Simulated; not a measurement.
Fractional charge and spin in the 7s shell of dubnium: the spin-up occupation runs from 0 to 1 and the spin-down occupation from 0 to 1; the fullest corner is Db, [Rn] 5f14 6d(up 1.5, down 1.5) 7s(up 1, down 1). All-electron calculation, scalar-relativistic Kohn-Sham, r2SCAN, spin-polarised, spherical densities, finite nucleus; meta-GGA in the generalised Kohn-Sham scheme; Fermi nuclear charge, rms radius of each element as measured or else 0.836 A^(1/3) + 0.57 fm. Program: a radial shooting solver on a logarithmic mesh with Libxc functionals. Energy (eV) above the fullest corner. The planes named below are the two flat planes that join the four corners, with an edge along up + down = one added electron.

down \ up,0,0.25,0.5,0.75,1
0,25.520,20.871,16.603,12.721,9.208
0.25,20.871,16.698,12.898,9.470,6.399
0.5,16.603,12.898,9.552,6.564,3.926
0.75,12.721,9.470,6.564,4.009,1.796
1,9.208,6.399,3.926,1.796,0.000

Corners above the fullest one (they belong to Db+ and the next ion): (up 1, down 0) 9.208 eV, (up 0, down 1) 9.208 eV, (up 0, down 0) 25.520 eV. With half an added electron in each spin the energy lies 0.344 eV from the planes, and with half an added electron in spin up alone -0.761 eV. The planes are only a guide here: the flat-plane condition holds for ground states with one frontier orbital, while this shell lies below other occupied shells, so the corners above the fullest one are inner-hole states and not the ground states of those ions.

Cost: 15 timed runs behind this took 0.42 to 0.46 s of wall time each (median 0.44 s), on one thread (processor not recorded).
